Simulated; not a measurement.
Reactions of C₄H₆F₂O (`FC1COCC1F`).

Gas-phase electronic energies from the program, PBE0-D4/def2-TZVP geometries. CCSD(T)/CBS adds triple-zeta CCSD(T) − MP2 to the extrapolated MP2 energy (def2 sets, frozen cores). This one scheme is used for every species, atoms too. For atomizations the MP2-based limit and the directly extrapolated one differ by several kJ/mol either way, and by 10 to 25 for some Ge, Se and Sn compounds, so smaller differences from it don't rank the levels. DFT in def2-TZVPP. B3LYP here is the variant with VWN-RPA as its local correlation; programs differ in this. No spin–orbit coupling; open shells (•) take unrestricted orbitals. Spin–orbit coupling would lower the free atoms: a little for C, F, O.

| reaction | r2SCAN-D4 (kJ/mol) | PBE-D4 (kJ/mol) | B3LYP-D4 (kJ/mol) | CCSD(T)/CBS(def2) (kJ/mol) |
| --- | --- | --- | --- | --- |
| `F[C@H]1COC[C@@H]1F` → 4 C• + 2 F• + 6 H• + O• | 5382 | 5541 | 5342 | 5355 |
| `F[C@H]1COC[C@@H]1F` → `FC1(F)CCOC1` | -39 | -36 | -33 | -36 |
| `F[C@H]1COC[C@@H]1F` + H₂ → `FC1CCOC1` + H–F | -87 | -90 | -90 | -103 |
| `F[C@H]1COC[C@@H]1F` → `F[C@@H]1CCO[C@H]1F` | -44 | -43 | -41 | -42 |
| `F[C@H]1COC[C@@H]1F` → `F[C@@H]1CO[C@@H](F)C1` | -47 | -46 | -44 | -45 |

Largest T1 diagnostic: 0.012, for `F[C@@H]1CCO[C@H]1F`.

Wall-clock times of runs on species here (2 to 13 atoms): PBE-D4/def2-TZVPP single point (7 runs), 0.1 to 5.5 s each; CCSD(T)/def2-TZVPP single point (7 runs), 0.1 s to 12 min each. They ran on 2 to 4 threads of various AMD EPYC and Intel Xeon processors (where recorded). Some hosts were shared with other jobs. The program was a development build.
